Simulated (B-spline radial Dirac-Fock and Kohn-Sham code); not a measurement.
# EELS cross sections of the Tb O2 (5p1/2) edge

System: neutral terbium, configuration [Xe] 4f9 6s2. Calculated with a radial finite-basis atomic code, using the first Born approximation with generalised oscillator strengths from a Dirac-Hartree-Slater potential (longitudinal and transverse terms; continuum final states only, so no white lines or fine structure). The edge is taken at 31.60 eV (orbital energy of the model).

Input of the calculation (task.json; shells as n, l, electrons):

```json
{"items": [{
  "Z": 65,
  "q": 0,
  "cfg": [[1, 0, 2], [2, 0, 2], [2, 1, 6], [3, 0, 2], [3, 1, 6], [3, 2, 10], [4, 0, 2], [4, 1, 6], [4, 2, 10], [4, 3, 9], [5, 0, 2], [5, 1, 6], [6, 0, 2]],
  "A": 159,
  "rrms": 5.06,
  "do": "eels",
  "beams": [[60, 5], [60, 20], [60, 50], [80, 100], [100, 10], [120, 5], [120, 10], [120, 50], [120, 100], [200, 10], [200, 20], [200, 100], [300, 5], [300, 50]]
}]}
```

Command: `python xray2_run.py task.json out`

Generalised oscillator strength df/dE of the whole subshell in 10⁻³ per eV, against momentum transfer:

| q (1/a₀) | 3 eV above | 30 eV above | 125 eV above | 150 eV above |
| --- | --- | --- | --- | --- |
| 0.0400 | 56.1 | 6.07 | 0.444 | 0.365 |
| 0.0527 | 56.1 | 6.10 | 0.444 | 0.365 |
| 0.0695 | 56.1 | 6.15 | 0.445 | 0.365 |
| 0.0916 | 56.2 | 6.23 | 0.446 | 0.366 |
| 0.121 | 56.2 | 6.38 | 0.448 | 0.366 |
| 0.159 | 56.3 | 6.64 | 0.451 | 0.368 |
| 0.210 | 56.4 | 7.08 | 0.457 | 0.370 |
| 0.277 | 56.6 | 7.85 | 0.468 | 0.375 |
| 0.365 | 56.6 | 9.15 | 0.488 | 0.383 |
| 0.481 | 56.1 | 11.3 | 0.525 | 0.398 |
| 0.634 | 53.8 | 14.8 | 0.599 | 0.427 |
| 0.836 | 47.7 | 19.8 | 0.758 | 0.492 |
| 1.10 | 35.8 | 24.9 | 1.15 | 0.651 |
| 1.45 | 20.3 | 24.9 | 2.22 | 1.11 |
| 1.91 | 8.50 | 15.5 | 5.36 | 2.68 |
| 2.52 | 3.09 | 5.90 | 11.4 | 7.45 |
| 3.33 | 0.759 | 1.73 | 9.76 | 10.4 |
| 4.39 | 0.0442 | 0.145 | 3.07 | 4.12 |
| 5.78 | 0.00420 | 0.00937 | 0.200 | 0.383 |
| 7.62 | 0.00254 | 0.00802 | 0.0180 | 0.0222 |
| 10.0 | 0.000916 | 0.00281 | 0.00618 | 0.00702 |
| 13.2 | 0.000100 | 0.000530 | 0.00138 | 0.00160 |
| 17.5 | 1.34e-05 | 5.61e-05 | 0.000159 | 0.000186 |
| 23.0 | 5.38e-06 | 1.46e-05 | 3.89e-05 | 4.51e-05 |
| 30.3 | 1.45e-06 | 3.28e-06 | 8.80e-06 | 1.03e-05 |
| 40.0 | 2.40e-07 | 4.25e-07 | 1.11e-06 | 1.30e-06 |

As q goes to zero the values tend to the optical oscillator strength. At 150 eV above the edge the largest value on this grid is at q = 3.33 per a₀; a free electron at rest would take up the loss of 182 eV at q = 3.65 per a₀, where the Bethe ridge forms once the loss is well above the edge energy.
